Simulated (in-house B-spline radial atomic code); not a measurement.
Inner levels of thorium as electrons are removed. A shift is the extra binding of the orbital against the neutral atom ([Rn] 6d2 7s2). The density at the nucleus is averaged over the nuclear charge. Computed with an all-electron radial atomic-structure program (B-spline basis): Dirac-Hartree-Fock, average of the configuration, finite nuclei.

```
  ion           configuration  shift of 3d5/2 (eV)  shift of 3d3/2 (eV)  shift of 4p1/2 (eV)  radius of 3d5/2 (bohr)  radius of 3d3/2 (bohr)  radius of 4p1/2 (bohr)  Σ<r²> (bohr²)  change of density at nucleus (bohr⁻³)
   Th            [Rn] 6d2 7s2                    0                    0                    0                 0.14444                 0.13914                 0.33037         114.52                                      -
  Th+            [Rn] 6d1 7s2               7.5098               7.5096               7.4989                 0.14444                 0.13914                 0.33037         92.062                                  86.88
 Th2+            [Rn] 5f1 6d1               7.7125               7.7257               7.6742                 0.14444                 0.13914                 0.33038          63.39                                -292.79
 Th3+                [Rn] 5f1               17.048               17.061               16.986                 0.14444                 0.13914                 0.33038         52.503                                -262.88
 Th4+  [Xe] 4f14 5d10 6s2 6p6               33.002               33.002               32.927                 0.14444                 0.13914                 0.33036          47.64                                -144.92
 Th5+  [Xe] 4f14 5d10 6s2 6p5               47.572               47.574               47.375                 0.14444                 0.13914                 0.33036         42.905                                 -71.26
 Th6+  [Xe] 4f14 5d10 6s2 6p4                    ?                    ?                    ?                       ?                       ?                       ?              ?                                      ?
 Th7+  [Xe] 4f14 5d10 6s2 6p3               78.761               78.769               78.244                 0.14443                 0.13914                 0.33035         34.628                                  88.39
 Th8+  [Xe] 4f14 5d10 6s2 6p2               95.318               95.331               94.601                 0.14443                 0.13913                 0.33034         30.959                                  173.7
 Th9+  [Xe] 4f14 5d10 6s2 6p1               112.49               112.51               111.54                 0.14443                 0.13913                 0.33033         27.546                                  262.1
Th10+      [Xe] 4f14 5d10 6s2                    ?                    ?                    ?                       ?                       ?                       ?              ?                                      ?
Th11+      [Xe] 4f14 5d10 6s1               150.24               150.27               148.78                 0.14442                 0.13913                 0.33029         21.903                                -820.73
Th12+          [Xe] 4f14 5d10               170.79               170.83               169.04                 0.14442                 0.13912                 0.33025         19.579                               -2091.31
Th13+           [Xe] 4f14 5d9                200.2               200.26               197.63                 0.14441                 0.13912                 0.33017         18.381                               -1916.85
Th14+           [Xe] 4f14 5d8                230.4               230.49               226.93                  0.1444                 0.13911                 0.33009         17.242                               -1731.43
Th15+           [Xe] 4f14 5d7               261.38                261.5               256.92                 0.14439                  0.1391                 0.32999         16.157                                -1535.6
Th16+           [Xe] 4f14 5d6               293.13               293.29               287.59                 0.14438                 0.13909                 0.32989         15.122                               -1329.46
Th17+           [Xe] 4f14 5d5                    ?                    ?                    ?                       ?                       ?                       ?              ?                                      ?
Th18+           [Xe] 4f14 5d4               358.88               359.12               350.89                 0.14435                 0.13906                 0.32965         13.184                                -885.83
Th19+           [Xe] 4f14 5d3               392.87               393.15                383.5                 0.14434                 0.13905                 0.32952         12.276                                -648.52
Th20+           [Xe] 4f14 5d2               427.57               427.91               416.73                 0.14432                 0.13903                 0.32937         11.403                                -401.22
Th21+           [Xe] 4f14 5d1                  463               463.39               450.58                  0.1443                 0.13901                 0.32922         10.564                                 -143.8
Th22+               [Xe] 4f14               499.13               499.59               485.04                 0.14428                 0.13899                 0.32906         9.7571                                 123.66
Th23+  [Kr] 4d10 4f14 5s2 5p5               538.61               539.13               522.34                 0.14426                 0.13897                 0.32919         9.0956                                 280.04
```

Problem. Fill in the row of Th6+.

Solution. shift of 3d5/2 (eV): 62.836; shift of 3d3/2 (eV): 62.841; shift of 4p1/2 (eV): 62.492; radius of 3d5/2 (bohr): 0.14444; radius of 3d3/2 (bohr): 0.13914; radius of 4p1/2 (bohr): 0.33036; Σ<r²> (bohr²): 38.592; change of density at nucleus (bohr⁻³): 6.58.

Problem. Fill in the row of Th10+.

Solution. shift of 3d5/2 (eV): 130.25; shift of 3d3/2 (eV): 130.27; shift of 4p1/2 (eV): 129.04; radius of 3d5/2 (bohr): 0.14443; radius of 3d3/2 (bohr): 0.13913; radius of 4p1/2 (bohr): 0.33032; Σ<r²> (bohr²): 24.356; change of density at nucleus (bohr⁻³): 353.78.

Problem. Fill in the row of Th17+.

Solution. shift of 3d5/2 (eV): 325.64; shift of 3d3/2 (eV): 325.83; shift of 4p1/2 (eV): 318.92; radius of 3d5/2 (bohr): 0.14437; radius of 3d3/2 (bohr): 0.13907; radius of 4p1/2 (bohr): 0.32977; Σ<r²> (bohr²): 14.132; change of density at nucleus (bohr⁻³): -1112.72.

Timing: 24 timed runs behind this took 0.82 to 2.5 s of wall time each (median 1.5 s), on one thread (processor not recorded).
